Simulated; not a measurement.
`C=[N][GeH]1[CH2][O]1` + H₂O → `[OH][GeH]1[CH2][O]1` + `C=N`  (formal hydrolysis of a Ge–N bond)

Program: an electronic-structure code. Geometries: PBE0-D4/def2-TZVP. ΔE: electronic, gas phase. CCSD(T)/CBS is the MP2 limit (def2-TZVPP, def2-QZVPP) plus CCSD(T) − MP2 in def2-TZVPP, frozen cores. This one scheme is used for every species. For Ge outer-core shells are correlated without core-valence functions, which leaves a few kJ/mol of doubt a bond. Scalar relativity is left out up to krypton. Each species was taken in one conformer, which may not be the lowest.

```
               species  MP2/def2-TZVPP energy (Eh)
`C=[N][GeH]1[CH2][O]1`                 -2284.35463
                   H₂O                   -76.32349
 `[OH][GeH]1[CH2][O]1`                 -2266.24190
                 `C=N`                   -94.44128
```

Work out ΔE.

ΔE = (-2266.24190) + (-94.44128) − (-2284.35463) − (-76.32349) = -0.00506 Eh = -13.3 kJ/mol. CCSD(T)/CBS gives -13.2 kJ/mol.

Largest T1 diagnostic among the species: 0.015.

In def2-TZVPP, CCSD(T) changes the Hartree–Fock value by +12.0 kJ/mol (the triples alone add +2.6 kJ/mol) and MP2 changes it by +15.4 kJ/mol. The D4 term adds +6.5 kJ/mol with B3LYP and +3.7 kJ/mol with PBE0; it sums over pairs of atoms, weighted by their polarisabilities, and B3LYP, whose exchange is more repulsive, gets the larger term.

B3LYP here is the variant with VWN-RPA as its local correlation; programs differ in this.

Wall-clock times of runs on species here (3 to 10 atoms): PBE0-D4/def2-TZVPP single point (4 runs), 0.2 to 3.9 s each; CCSD(T)/def2-TZVPP single point (4 runs), 0.3 s to 2.3 min each. They ran on 2 to 4 threads of Arm Neoverse V2 or Intel Xeon Platinum 8488C (where recorded). Some hosts were shared, and the program was a development build.
